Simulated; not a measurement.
Candidate structures and what became of them. SnH2. Multiplicity 1 throughout.

The numbers are results of frozen-core CCSD(T)/def2-TZVP with def2 ECPs, restricted, not measurements.

```json
[
 {"": "A", "start": "linear", "first stationary point": "saddle of order 2 (D∞h; linear; against the end: H–Sn 1.64 against 1.76 Å; sorted bond angles differing by up to 89°)", "final structure": "same bonds, bent, 91°", "point group": "C2v", "ΔE (kcal/mol)": "0.0"},
 {"": "B", "start": "bent 120", "first stationary point": "minimum", "final structure": "same bonds, bent, 91°", "point group": "C2v", "ΔE (kcal/mol)": "0.0"},
 {"": "C", "start": "bent 150", "first stationary point": "minimum", "final structure": "same bonds, bent, 91°", "point group": "C2v", "ΔE (kcal/mol)": "0.0"},
 {"": "D", "start": "bent 90", "first stationary point": "minimum", "final structure": "same bonds, bent, 91°", "point group": "C2v", "ΔE (kcal/mol)": "0.0"}
]
```

A symmetric start tends to keep its symmetry and may stop on a saddle point; such points were followed down their imaginary modes. ΔE is the electronic energy of the final structure above the lowest one found. Bonds are judged by distance (1.2 times the sum of covalent radii, 1.32 for bridging hydrogen, 1.5 where pieces are held stiffly; atoms across a flat four-ring of two O, N, S or halogen bridges, and doubly bridged s-block atoms, are not joined). An optimiser finds the nearest stationary point, so a lower structure may exist.
The log notes that the restricted HF determinant, a minimum among restricted ones, is lowered by spin polarisation, as is common in HF with low-lying triplets, stretched bonds or diradicals. Frozen orbitals beyond the core potentials: 4.
A: Runs at its linear first point give bends that are not degenerate, as for one component of a Π or Δ state.
